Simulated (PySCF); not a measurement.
The PySCF input for triplet butadiene with one C–H bond (C4–H10) stretched to 1.4 times its length:
```python
from pyscf import gto, scf, mcscf
import numpy

mol = gto.M(
    atom='''
C     1.752156    0.251476   -0.687494
C     0.650724   -0.063023    0.174551
C    -0.687601    0.059309   -0.164420
C    -1.725363   -0.245536    0.671225
H     2.197628    1.231536   -0.690199
H     2.198931   -0.497077   -1.319184
H     0.876362   -0.427372    1.176344
H    -0.915441    0.421177   -1.159399
H    -2.747596   -0.133189    0.360350
H    -1.478984   -0.753588    2.067994
''',
    basis='sto-3g',
    charge=0,
    spin=2,
    verbose=4,
)

mf = scf.ROHF(mol)
mf.kernel()
mc = mcscf.CASCI(mf, 6, 6)
mc.fix_spin_(ss=2.0)
mc.kernel()
occ = numpy.linalg.eigvalsh(mc.fcisolver.make_rdm1(mc.ci, mc.ncas, mc.nelecas))[::-1]
ss = mc.fcisolver.spin_square(mc.ci, mc.ncas, mc.nelecas)[0]
print('natural occupations', occ.round(4), ' <S^2>', round(ss, 4))
```

Task: Give the SCF-reference dipole moment at the level PySCF with CASCI(6,6)/STO-3G.

Result: 0.15 D

Task: What number of basis functions does CASCI(6,6)/STO-3G give?

Result: 26

Task: Give the SCF-reference Mulliken (on the basis functions themselves) charges in atom order at the level CASCI(6,6)/STO-3G.

Result: C1 -0.12, C2 -0.05, C3 -0.08, C4 -0.07, H5 0.06, H6 0.06, H7 0.06, H8 0.06, H9 0.06, H10 0.01

These values belong to the state on which the SCF converged, which isn't shown to be the lowest.
